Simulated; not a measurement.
Ac2+, 87 electrons, occupied as [Rn] 7s1.

All-electron calculation, scalar-relativistic Kohn-Sham, r2SCAN, spin-polarised, spherical densities, finite nucleus; open shells are filled with parallel spins first (spin-orbit coupling, left out, can overturn this in heavy ions); meta-GGA in the generalised Kohn-Sham scheme; Fermi nuclear charge, rms radius 5.6697 fm. Program: a radial shooting solver on a logarithmic mesh with Libxc functionals.

Energy parts (Ry):
part                        energy
total                  -51387.8729
kinetic                 59592.6634
electron-nucleus      -129267.6807
Hartree                 19176.7779
exchange-correlation     -889.6335

Orbitals (lengths in bohr, moments of r in powers of bohr):
[
 {"orbital": "1s up", "occ.": "1", "eigenvalue (Ry)": "-7873.760", "<1/r>": "115.7"},
 {"orbital": "1s down", "occ.": "1", "eigenvalue (Ry)": "-7873.759", "<1/r>": "115.7"},
 {"orbital": "2s up", "occ.": "1", "eigenvalue (Ry)": "-1457.040", "<1/r>": "27.27"},
 {"orbital": "2s down", "occ.": "1", "eigenvalue (Ry)": "-1457.040", "<1/r>": "27.27"},
 {"orbital": "2p up", "occ.": "3", "eigenvalue (Ry)": "-1224.143", "<1/r>": "23.16"},
 {"orbital": "2p down", "occ.": "3", "eigenvalue (Ry)": "-1224.143", "<1/r>": "23.16"},
 {"orbital": "3s up", "occ.": "1", "eigenvalue (Ry)": "-365.1704", "<1/r>": "10.09"},
 {"orbital": "3s down", "occ.": "1", "eigenvalue (Ry)": "-365.1699", "<1/r>": "10.09"},
 {"orbital": "3p up", "occ.": "3", "eigenvalue (Ry)": "-299.6935", "<1/r>": "8.917"},
 {"orbital": "3p down", "occ.": "3", "eigenvalue (Ry)": "-299.6931", "<1/r>": "8.917"},
 {"orbital": "3d up", "occ.": "5", "eigenvalue (Ry)": "-239.6945", "<1/r>": "8.295"},
 {"orbital": "3d down", "occ.": "5", "eigenvalue (Ry)": "-239.6940", "<1/r>": "8.295"},
 {"orbital": "4s up", "occ.": "1", "eigenvalue (Ry)": "-92.13579", "<1/r>": "4.379"},
 {"orbital": "4s down", "occ.": "1", "eigenvalue (Ry)": "-92.13468", "<1/r>": "4.379"},
 {"orbital": "4p up", "occ.": "3", "eigenvalue (Ry)": "-70.63681", "<1/r>": "3.888"},
 {"orbital": "4p down", "occ.": "3", "eigenvalue (Ry)": "-70.63560", "<1/r>": "3.888"},
 {"orbital": "4d up", "occ.": "5", "eigenvalue (Ry)": "-47.84716", "<1/r>": "3.508"},
 {"orbital": "4d down", "occ.": "5", "eigenvalue (Ry)": "-47.84580", "<1/r>": "3.508"},
 {"orbital": "4f up", "occ.": "7", "eigenvalue (Ry)": "-23.37110", "<1/r>": "3.152"},
 {"orbital": "4f down", "occ.": "7", "eigenvalue (Ry)": "-23.36979", "<1/r>": "3.152"},
 {"orbital": "5s up", "occ.": "1", "eigenvalue (Ry)": "-20.65281", "<1/r>": "1.934"},
 {"orbital": "5s down", "occ.": "1", "eigenvalue (Ry)": "-20.65098", "<1/r>": "1.934"},
 {"orbital": "5p up", "occ.": "3", "eigenvalue (Ry)": "-14.17569", "<1/r>": "1.675"},
 {"orbital": "5p down", "occ.": "3", "eigenvalue (Ry)": "-14.17337", "<1/r>": "1.676"},
 {"orbital": "5d up", "occ.": "5", "eigenvalue (Ry)": "-7.04706", "<1/r>": "1.372"},
 {"orbital": "5d down", "occ.": "5", "eigenvalue (Ry)": "-7.04222", "<1/r>": "1.372"},
 {"orbital": "6s up", "occ.": "1", "eigenvalue (Ry)": "-4.08094", "<1/r>": "0.8181"},
 {"orbital": "6s down", "occ.": "1", "eigenvalue (Ry)": "-4.07616", "<1/r>": "0.8166"},
 {"orbital": "6p up", "occ.": "3", "eigenvalue (Ry)": "-2.53050", "<1/r>": "0.6601"},
 {"orbital": "6p down", "occ.": "3", "eigenvalue (Ry)": "-2.52325", "<1/r>": "0.6640"},
 {"orbital": "7s up", "occ.": "1", "eigenvalue (Ry)": "-1.10592", "<1/r>": "0.3392"}
]

The highest occupied level is 7s up at -15.047 eV. The spin density at the nucleus is 175.4 e/bohr^3 (1s 0.8, 2s 0.3, 3s 0.2, 4s 0.0, 5s 0.4, 6s 4.8, 7s 169.0). Summed over all electrons, <r^2> = 68.12 bohr^2, which gives a Langevin (diamagnetic) susceptibility term of -53.9 x 10^-6 cm^3/mol.

Timing: the run behind this needed 0.36 s (wall time) on one thread (processor not recorded).
